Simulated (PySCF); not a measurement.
Mean harmonic wavenumber (cm⁻¹) of eight silicon and germanium compounds: PBE-D3(BJ) beside PBE0-D3(BJ), computed with PySCF for isolated molecules in the bases named; differences from unrounded values. The eight are the first of their class met in an unordered collection, after screening for sound electronic states; none was chosen by its value. Each level has its own optimised geometry.

```tsv
molecule	basis	PBE0-D3(BJ)	PBE-D3(BJ)	difference
silylarsine (AsH₅Si), SMILES [SiH3][AsH2]	def2-TZVP	1177	1138	-40
CH8Ge2, SMILES [CH3][GeH2][GeH3]	def2-SVP	1229	1187	-41
Si(CF3)(Cl)(H)2 (CH2ClF3Si), SMILES FC(F)(F)[SiH2]Cl	def2-SVP	820	783	-37
C4H5FSi, SMILES C#C/C(=C/[SiH3])F	def2-SVP	1125	1084	-42
CH5F3Si2, SMILES F[SiH](C[SiH2]F)F	def2-SVP	1019	986	-34
CH6O3Si2, SMILES O=CO[SiH2][SiH2]O	def2-SVP	1091	1049	-42
C₃H₈O₂Si, SMILES [SiH2]1OC[C@H](O)C1	def2-SVP	1353	1302	-51
Si(H)2(OMe)(SMe) (C2H8OSSi), SMILES S([SiH2]OC)C	def2-SVP	1321	1275	-46
```

PBE-D3(BJ) lies below PBE0-D3(BJ) in 8 and above it in 0 of the eight; the mean signed difference is -42 and the largest -51 cm⁻¹.
